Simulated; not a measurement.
Program: an electronic-structure code.

input.yaml

```yaml
crystal:
  periodic: [false, false, false]
  atoms:
    - { symbol: C, position_ang: [-1.602566, 0.198775, 1.181021] }
    - { symbol: Si, position_ang: [0.038411, -0.618319, 0.76544] }
    - { symbol: "N", position_ang: [1.378236, 0.37167, 0.274969] }
    - { symbol: Ge, position_ang: [1.05172, -0.560737, -1.322697] }
    - { symbol: O, position_ang: [0.596275, 0.475457, -2.716683] }
    - { symbol: H, position_ang: [-1.553896, 0.657536, 2.184073] }
    - { symbol: H, position_ang: [-2.415559, -0.545897, 1.193525] }
    - { symbol: H, position_ang: [-1.854575, 0.986586, 0.454938] }
    - { symbol: H, position_ang: [0.285482, -1.721698, 1.747404] }
    - { symbol: H, position_ang: [2.064073, 0.996233, 0.689019] }
    - { symbol: H, position_ang: [2.236994, -1.353918, -1.900946] }
    - { symbol: H, position_ang: [-0.147396, 1.059213, -2.515963] }
basis:
  gaussian: { orbitals: def2-SVP }
hamiltonian:
  xc: b3lyp
  dispersion: d4
neb:
  order_check: false
  images: 4
  f_tol: 0.03
  max_iterations: 8
  initial_path: idpp
  climbing: false
  final_atoms:
    - { symbol: C, position_ang: [-1.62416952, 0.18239424, 1.15622679] }
    - { symbol: Si, position_ang: [-0.0168635, -0.68214366, 0.70662383] }
    - { symbol: "N", position_ang: [1.38608539, 0.27389278, 0.33867076] }
    - { symbol: Ge, position_ang: [1.05935928, -0.4973804, -1.34266966] }
    - { symbol: O, position_ang: [0.69976517, 0.67985226, -2.65022681] }
    - { symbol: H, position_ang: [-1.81765692, 1.04128612, 0.49584123] }
    - { symbol: H, position_ang: [-1.57793318, 0.55052166, 2.19607183] }
    - { symbol: H, position_ang: [-2.47350277, -0.51748961, 1.08700944] }
    - { symbol: H, position_ang: [0.14528332, -1.88096368, 1.58992239] }
    - { symbol: H, position_ang: [2.09527024, 0.81392084, 0.82622012] }
    - { symbol: H, position_ang: [2.21604042, -1.30432983, -1.95859763] }
    - { symbol: H, position_ang: [-0.01447892, 1.28534028, -2.4109923] }
  optimiser: quickmin
```

Run as:

```bash
$ dft run input.yaml --threads 2 --pin off --max-ram 3072MiB --backend cpu --events-out ev --progress --plain --runs-dir out
```

**Question.** What happens when this is run?

**Answer.** The program refused the input.

```
Error: YAML parse error: error: line 41 column 14: unknown variant `quickmin`, expected one of quadratic_models, fire, lbfgs
  --> <input>:41:14
   |
39 |     - { symbol: H, position_ang: [2.21604042, -1.30432983, -1.95859763] }
40 |     - { symbol: H, position_ang: [-0.01447892, 1.28534028, -2.4109923] }
41 |   optimiser: quickmin
   |              ^ unknown variant `quickmin`, expected one of quadratic_models, fire, lbfgs
```

The B3LYP-D4/def2-SVP path search behind this (12 atoms in its input) lasted 0.02 s of wall time on 2 threads of Intel Xeon at 2.6 GHz (Ice Lake). The host was shared with other jobs. The program was a development build.
